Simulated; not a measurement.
These are the eigenvalues of the occupied orbitals of an atom or ion with whole-number occupations (hartree). Method: scalar-relativistic Kohn-Sham, LDA (Slater exchange, Perdew-Wang correlation), spin-polarised, spherical densities, point nucleus; computed with a radial shooting solver on a logarithmic mesh with Libxc functionals.

orbital  eigenvalue
1s up     -4151.803
1s down   -4151.803
2s up     -773.2467
2s down   -773.2459
2p up     -644.6770
2p down   -644.6763
3s up     -194.6207
3s down   -194.6150
3p up     -158.8526
3p down   -158.8467
3d up     -127.3502
3d down   -127.3453
4s up     -49.34695
4s down   -49.34216
4p up     -37.66181
4p down   -37.65734
4d up     -25.75059
4d down   -25.74570
4f up     -13.05110
4f down   -13.04449
5s up     -11.05798
5s down   -11.03662
5p up      -7.46457
5p down    -7.43704
5d up      -3.65610
5d down    -3.62113
6s up      -1.92600
6s down    -1.88018
6p up      -1.06613
6p down    -1.01998
7s up      -0.36083
5f up      -0.32840
6d up      -0.31190

Which element is it, and in what charge state? The configuration may be excited. Open shells, if any, are filled with parallel spins first.

Answer. Z = 91, protactinium, charge +1: Pa+ in [Rn] 5f2 6d1 7s1. The list shows which subshells hold electrons but not how many an open one holds; the 1s level, -4151.8 hartree, gives Z - s = 91.1 by -(Z - s)^2/2, which with screening and relativity narrows Z to a few neighbours, and the depths of the outer levels then fix element, charge and occupations together.

Time and hardware: the run behind this took 0.38 s (wall time) on one thread (processor not recorded).
